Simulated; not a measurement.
Species: C₄H₈, charge 0, singlet. C4H8 (SMILES C=CCC).
B3LYP-D3(BJ)/def2-TZVP minimum from the program:
```xyz
12

C      1.7834     0.2523     0.5105
C      0.5623     0.6179     0.1424
C     -0.3753    -0.2043    -0.6869
C     -1.6806    -0.5264     0.0483
H      2.2021    -0.7023     0.2110
H      2.4098     0.8907     1.1203
H      0.1806     1.5831     0.4689
H     -0.6137     0.3417    -1.6066
H      0.1211    -1.1295    -0.9907
H     -1.4842    -1.1101     0.9493
H     -2.3582    -1.0982    -0.5881
H     -2.1965     0.3878     0.3502
```

Atomisation energy term by term, kcal/mol (programs: the program). UHF or UKS for unpaired electrons; spin-orbit terms are left out. Correlated methods leave the cores frozen. Rows without X2C or -DK are non-relativistic. CBS(X,Y): correlation extrapolated as X^-3, Hartree-Fock from the larger set. A bracket is a step between two methods taken in the basis named. '+ core + X2C': CCSD(T) terms for core correlation (cc-pwCVTZ) and scalar relativity (cc-pVTZ-DK). Where a partner has so few electrons that a lower coupled-cluster level is exact, that level stands in.

```
term                               basis  kcal/mol
------------------  --------------------  --------
Hartree-Fock                     cc-pVQZ    879.37
CCSD correlation    CBS(cc-pVTZ,cc-pVQZ)    257.97
(T)                 CBS(cc-pVTZ,cc-pVQZ)     15.21
CCSDT(Q) - CCSD(T)               cc-pVDZ      0.53
core correlation               cc-pwCVTZ      4.56
scalar relativity        X2C, cc-pVTZ-DK     -0.71
sum: De                                     1156.9
```
